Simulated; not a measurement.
Reactions of `CC(O)SP`.

Computed with an electronic-structure code on PBE0-D4/def2-TZVP structures; ΔE is electronic, products minus reactants. CCSD(T)/CBS adds triple-zeta CCSD(T) − MP2 to the extrapolated MP2 energy (def2 sets, frozen cores). This one scheme is used for every species, atoms too. For atomizations the MP2-based limit and the directly extrapolated one differ by several kJ/mol either way, and by 10 to 25 for some Ge, Se and Sn compounds, so smaller differences from it don't rank the levels. DFT in def2-TZVPP. Open shells (•) are unrestricted, without spin–orbit coupling. Spin–orbit coupling would lower the free atoms: a little for C, O, S. Bonds to Ge, Se are less sure, by a few kJ/mol each and by 10 to 20 or more in all where they break to atoms, as the def2 sets lack core-valence functions. Scalar relativity is left out up to krypton. One conformer a species, not always the lowest. Close contacts that the SMILES don't draw, and that count in the energies: O···B 1.66 Å in `BC(O)O`; O···B 1.65 Å in `BC(O)OC`.

| reaction | PBE0-D4 (kcal/mol) |
| --- | --- |
| `CC(O)SP` + H₂ → `CCSP` + H₂O | -19.6 |
| `CC(O)SP` → `[CH2]` (triplet) + `OCSP` | 108.1 |
| `CC(O)SP` + `OCS` → `OCSP` + `CC(O)S` | 1.4 |
| `CC(O)SP` + `C[SeH]` → `C[Se]P` + `CC(O)S` | 1.0 |
| `CC(O)SP` + `B[SeH]` → `B[Se]C(C)O` + `PS` | 0.3 |
| `CC(O)SP` + `BC(O)O` → `BC(O)OC` + `OCSP` | 13.9 |
| `CC(O)SP` + `[NH2][GeH2][F]` → `C[NH][GeH2][F]` + `OCSP` | 14.1 |
| `CC(O)SP` → 2 C• + 7 H• + O• + P• + S• | 1006.4 |
| `CC(O)SP` + `N[SiH3]` → `CC(O)N[SiH3]` + `PS` | 2.3 |
| `CC(O)SP` + `O[SiH2]O` → `O[SiH2]OP` + `CC(O)S` | 11.5 |

(1) Give the CCSD(T)/CBS values in the same order. (Best estimate.)

Largest T1 diagnostic: 0.013, for `BC(O)O`.

Results:

(1) The calculation gave: -20.9, 109.2, 1.4, 0.4, -0.1, 14.4, 14.7, 1003.0, 2.3, 9.5 kcal/mol.

Wall times of runs on species here (2 to 14 atoms): PBE0-D4/def2-TZVPP single point (21 runs), 0.05 to 7 s each on 2 to 4 threads; PBE0-D4/def2-TZVP relaxation (21 runs), 0.15 s to 4 min each on 2 to 4 threads; CCSD(T)/def2-TZVPP single point (21 runs), 0.1 s to 5.7 min each on 2 to 4 threads, plus one NVIDIA H100 GPU for one of the runs; PBE0-D4/def2-TZVP vibrational analysis (19 runs), 0.15 s to 4.5 min each on 2 to 4 threads. They ran on various AMD EPYC, Arm Neoverse and Intel Xeon processors (where recorded). Some hosts and some GPUs were shared with other jobs. The program was a development build.
